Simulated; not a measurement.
Gas-phase electronic energies from the program, PBE0-D4/def2-TZVP geometries. CBS: MP2 limit from def2 TZ/QZ plus the TZ coupled-cluster correction, frozen cores. DFT in def2-TZVPP. B3LYP here is the variant with VWN-RPA as its local correlation; programs differ in this. Elements past krypton have def2 core potentials. For Te outer-core shells are correlated without core-valence functions, which leaves a few kJ/mol of doubt a bond. One conformer a species, not always the lowest.

Reaction (redistribution): `N[SiH2]C(F)[TeH]` + `[SiH3]N[SiH2]Cl` → `N[SiH2]N[SiH2]Cl` + `FC([SiH3])[TeH]`

`N[SiH2]C(F)[TeH]`:

```xyz
11

N    -1.593   -0.477    0.726
Si    0.000   -0.862    0.248
C     1.106    0.674    0.078
F     2.426    0.326   -0.152
Te    0.344    1.971   -1.460
H    -2.176    0.139    0.184
H    -1.868   -0.514    1.692
H     0.570   -1.743    1.301
H     0.034   -1.531   -1.077
H     1.067    1.300    0.976
H     0.091    0.718   -2.518
```

`[SiH3]N[SiH2]Cl`:

Cartesian coordinates in Å:
```
Si 1.167 1.057 0.038
N 0.149 -0.179 -0.627
Si -1.260 -0.849 0.066
Cl -0.865 -2.375 1.401
H 0.420 1.659 1.170
H 2.463 0.518 0.529
H 1.464 2.093 -0.986
H 0.521 -0.679 -1.423
H -1.962 0.202 0.831
H -2.097 -1.446 -0.998
```

`N[SiH2]N[SiH2]Cl`:

```xyz
12

N     1.408   -0.972   -1.410
Si    1.154    0.184   -0.177
N    -0.494    0.710   -0.154
Si   -1.646    0.443    1.076
Cl   -2.497   -1.442    0.979
H     0.946   -1.867   -1.406
H     2.278   -1.000   -1.914
H     2.098    1.287   -0.495
H     1.379   -0.286    1.217
H    -0.867    1.014   -1.044
H    -0.995    0.528    2.399
H    -2.764    1.401    0.929
```

`FC([SiH3])[TeH]`:

```xyz
9

F     0.404    1.795    0.383
C    -0.062    0.631   -0.205
Si   -0.224   -0.762    1.072
Te    1.233   -0.032   -1.791
H    -1.020    0.851   -0.683
H    -1.100   -1.813    0.498
H    -0.817   -0.220    2.321
H     1.122   -1.321    1.357
H     0.465    0.871   -2.952
```

(1) Is it downhill or uphill in electronic energy at CCSD(T)/CBS, and by how much? (Best estimate.)

(2) What do these levels give: PBE-D4, r2SCAN-D4, B3LYP-D4, B2PLYP, B3LYP, HF/def2-TZVPP, SCS-MP2/def2-TZVPP, CCSD/def2-TZVPP, CCSD(T)/def2-TZVPP, SCS-MP2/def2-QZVPP, HF/CBS(def2), MP2/CBS(def2)? (Estimate.)

Largest T1 diagnostic among the species: 0.012.

## Answers

(1) The program gave: Downhill: ΔE = -6.8 kJ/mol.

(2) The calculation gave: PBE-D4 -7.1, r2SCAN-D4 -7.5, B3LYP-D4 -6.8, B2PLYP -7.7, B3LYP -8.5, HF/def2-TZVPP -8.4, SCS-MP2/def2-TZVPP -6.7, CCSD/def2-TZVPP -7.6, CCSD(T)/def2-TZVPP -7.3, SCS-MP2/def2-QZVPP -6.5, HF/CBS(def2) -8.5, MP2/CBS(def2) -5.7 kJ/mol.

Wall-clock times of runs on species here (9 to 12 atoms): PBE-D4/def2-TZVPP single point (4 runs), 2.5 to 4.8 s each on 2 to 4 threads; PBE0-D4/def2-TZVPP single point (4 runs), 3.2 to 7 s each on 2 to 4 threads; B3LYP-D4/def2-TZVPP single point (4 runs), 4.7 to 11 s each on 2 to 4 threads; MP2/def2-QZVPP single point (4 runs), 11 to 31 s each on 2 to 4 threads, plus one NVIDIA H100 GPU for one of the runs; CCSD(T)/def2-TZVPP single point (4 runs), 49 s to 4.6 min each on 2 to 4 threads, plus one NVIDIA H100 GPU for one of the runs; PBE0-D4/def2-TZVP vibrational analysis (2 runs), 1.9 to 2.8 min each on 2 to 4 threads. They ran on various AMD EPYC and Arm Neoverse processors (where recorded). Some hosts and some GPUs were shared, so the times are rough. The program was a development build.
